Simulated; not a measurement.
Reactions of C₂H₃BF₂O (`FB(F)C1CO1`).

Program: an electronic-structure code. Geometries: PBE0-D4/def2-TZVP. ΔE: electronic, gas phase. CBS: MP2 limit from def2 TZ/QZ plus the TZ coupled-cluster correction, frozen cores. This one scheme is used for every species. DFT in def2-TZVPP. Elements past krypton have def2 core potentials. For Se, Sn outer-core shells are correlated without core-valence functions, which leaves a few kJ/mol of doubt a bond. Scalar relativity is left out up to krypton. Each species was taken in one conformer, which may not be the lowest.

```tsv
reaction	ωB97M-V (kJ/mol)	PBE-D4 (kJ/mol)
`FB(F)C1CO1` + CH₃NH₂ → `CNB(F)F` + `C1CO1`	-113	-109
`FB(F)C1CO1` + `C[SeH]` → `C[Se]B(F)F` + `C1CO1`	-47	-52
`FB(F)C1CO1` + `[SnH4]` → `F[B](F)[SnH3]` + `C1CO1`	23	17
`FB(F)C1CO1` + CH₃OH → `COB(F)F` + `C1CO1`	-125	-116
`FB(F)C1CO1` + `C=N` → `C=NB(F)F` + `C1CO1`	-56	-57
`FB(F)C1CO1` + CH₃OH → `COC1CO1` + `FBF`	37	38
```

Question: Give the CCSD(T)/CBS values in the same order. (Estimate.)

Answer: The calculation gave: -113, -50, 17, -124, -53, 39 kJ/mol.

Largest T1 diagnostic: 0.014, for `F[B](F)[SnH3]`.

Wall times of runs on species here (4 to 11 atoms): PBE-D4/def2-TZVPP single point (14 runs), 0.71 to 3.9 s each; CCSD(T)/def2-TZVPP single point (14 runs), 2.5 s to 3.4 min each. They ran on 2 to 4 threads of various AMD EPYC and Arm Neoverse processors (where recorded). Some hosts were shared, so the times are rough. The program was a development build.
